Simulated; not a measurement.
Reaction (substitution at a C–C bond): `BCC(C)C` + `NB(O)F` → `CC(C)OB(N)F` + `BC`

Isolated molecules relaxed with PBE0-D4/def2-TZVP; ΔE leaves out vibrations. CCSD(T)/CBS adds triple-zeta CCSD(T) − MP2 to the extrapolated MP2 energy (def2 sets, frozen cores). This one scheme is used for every species. Functionals use def2-TZVPP. Each species was taken in one conformer, which may not be the lowest.

`BCC(C)C`:

Z-matrix (Å, degrees):
```
C
C 1 1.526
B 1 1.548 2 118.5
H 1 1.109 2 109.9 3 -116.0
H 1 1.099 2 110.8 3 130.9
C 2 1.522 1 110.4 3 -67.2
C 2 1.521 1 111.8 3 168.9
H 2 1.098 1 107.6 3 50.2
H 3 1.199 1 120.3 2 167.9
H 3 1.200 1 121.4 2 -15.9
H 6 1.095 2 110.6 1 -61.9
H 6 1.093 2 111.5 1 178.3
H 6 1.094 2 111.3 1 57.9
H 7 1.095 2 110.6 1 61.2
H 7 1.093 2 111.4 1 -58.5
H 7 1.093 2 111.5 1 -179.1
```

`NB(O)F`:

```xyz
7

N    -0.182   -0.560    0.727
B     0.239   -0.055   -0.516
O     0.110    1.235   -0.937
F     0.820   -0.897   -1.377
H    -0.052   -1.526    0.965
H    -0.627   -0.017    1.443
H    -0.308    1.820   -0.305
```

`CC(C)OB(N)F`:

Cartesian coordinates in Å:
```
C 1.329 0.559 1.000
C 0.616 0.350 -0.320
C 1.495 -0.316 -1.354
O -0.522 -0.488 -0.124
B -1.721 0.014 0.268
N -2.813 -0.836 0.489
F -1.884 1.339 0.446
H 1.647 -0.401 1.414
H 2.213 1.187 0.864
H 0.673 1.049 1.722
H 0.279 1.321 -0.701
H 0.948 -0.461 -2.288
H 2.375 0.297 -1.560
H 1.828 -1.292 -0.996
H -2.750 -1.829 0.370
H -3.713 -0.493 0.769
```

`BC`:

Z-matrix (Å, degrees):
```
C
B 1 1.548
H 1 1.091 2 115.2
H 1 1.105 2 103.3 3 -114.8
H 1 1.091 2 115.2 3 130.4
H 2 1.199 1 120.9 3 -157.0
H 2 1.199 1 120.9 3 26.7
```

| level | ΔE (kJ/mol) |
| --- | --- |
| r2SCANh-D4 | 13.3 |
| B2PLYP | 12.1 |
| BLYP | 5.1 |
| HF/def2-TZVPP | 4.7 |

(1) What does CCSD(T)/CBS give? (An estimate is asked.)

Largest T1 diagnostic among the species: 0.011.

## Answers

(1) Computed: +19.4 kJ/mol. The listed levels differ from it by -6.1, -7.3, -14.3, -14.7 kJ/mol.

At CCSD(T), def2-SVP lies −10.4 kJ/mol from the extrapolated value and def2-TZVPP −2.0 kJ/mol. Leaving LDA and LC-ωPBE aside and taking each functional with its dispersion term where it has one, the values, not all of them listed here, spread over 12.0 kJ/mol, from CAM-B3LYP-D4 to PBE-QIDH. In def2-TZVPP, CCSD(T) changes the Hartree–Fock value by +12.6 kJ/mol (the triples alone add +0.6 kJ/mol) and MP2 changes it by +18.9 kJ/mol.

CCSD(T)/CBS has its own doubt, a few kJ/mol and more with outer-core shells, so smaller differences from it don't rank the levels.

Wall times of runs on species here (7 to 16 atoms): PBE0-D4/def2-TZVPP single point (4 runs), 1.3 to 3.7 s each on 2 to 4 threads, plus one NVIDIA H100 GPU for one of the runs; r2SCANh-D4/def2-TZVPP single point (4 runs), 2.1 to 6.5 s each on 2 to 4 threads, plus one NVIDIA H100 GPU for one of the runs; LC-wPBE/def2-TZVPP single point (3 runs), 1.5 to 3.4 s each on 2 to 4 threads, plus one NVIDIA H100 GPU for one of the runs; PBE0-D4/def2-TZVP vibrational analysis (4 runs), 38 s to 4.3 min each on 2 to 4 threads, plus one NVIDIA H100 GPU for one of the runs. They ran on AMD EPYC 7R13 or Arm Neoverse V1 (where recorded). Some hosts and some GPUs were shared with other jobs. The program was a development build.
